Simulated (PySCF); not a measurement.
Molecule: 1,1,1-trifluoropentane (SMILES CCCCC(F)(F)F).

Bonds (- single, = double, # triple, : aromatic): C1-C2, C2-C3, C3-C4, C4-C5, C5-F6, C5-F7, C5-F8. C1 carries H9, H10, H11; C2 carries H12, H13; C3 carries H14, H15; C4 carries H16, H17.

Frames of a GFN2-xTB Langevin trajectory at 600 K; GIAO PBE0/pcSseg-1 shieldings in PySCF, gas phase, non-relativistic; equivalent atoms averaged within each frame.

Chemical shifts δ = σref − σ; ¹³C (σ = 186.93 ppm) and ¹H (σ = 31.72 ppm) against TMS; ¹⁹F (σ = 170.95 ppm) against CFCl3, all at this level. The references are static minima.

Problem. How do the shifts (ppm) fluctuate along the trajectory?

Solution. 
```tsv
time (fs)	C5	C4	C2	C3	C1	F6/F7/F8	H16/H17	H14/H15	H12/H13	H9/H10/H11
250	143.5	46.8	34.4	31.2	14.4	-65.3	4.26	2.83	2.50	0.84
425	133.1	45.7	25.6	27.0	7.4	-71.9	2.03	1.36	2.01	0.31
625	139.7	43.5	24.8	20.7	24.9	-71.8	2.70	1.19	1.39	2.36
800	129.8	44.1	31.5	24.9	11.2	-85.9	1.31	1.78	2.33	0.63
1000	138.9	52.3	29.4	28.2	11.9	-73.0	3.62	1.96	1.78	0.66
mean of frames	137.0	46.5	29.2	26.4	13.9	-73.6	2.78	1.82	2.00	0.96
standard deviation	5.4	3.5	4.0	3.9	6.6	7.5	1.19	0.64	0.44	0.80
```

5 frames give an uncertainty of the mean of about the standard deviation over 2.2 at best, since frames this close in time may not be independent; classical motion lacks zero-point vibration, and the reference would need the same averaging.

Run times: 5 timed runs behind this (PBE0/pcSseg-1 NMR shielding; inputs of 17 atoms) took 23 to 33 s of wall time each (median 26 s), on one thread of Intel Xeon Platinum 8375C. The hosts were shared with other jobs.
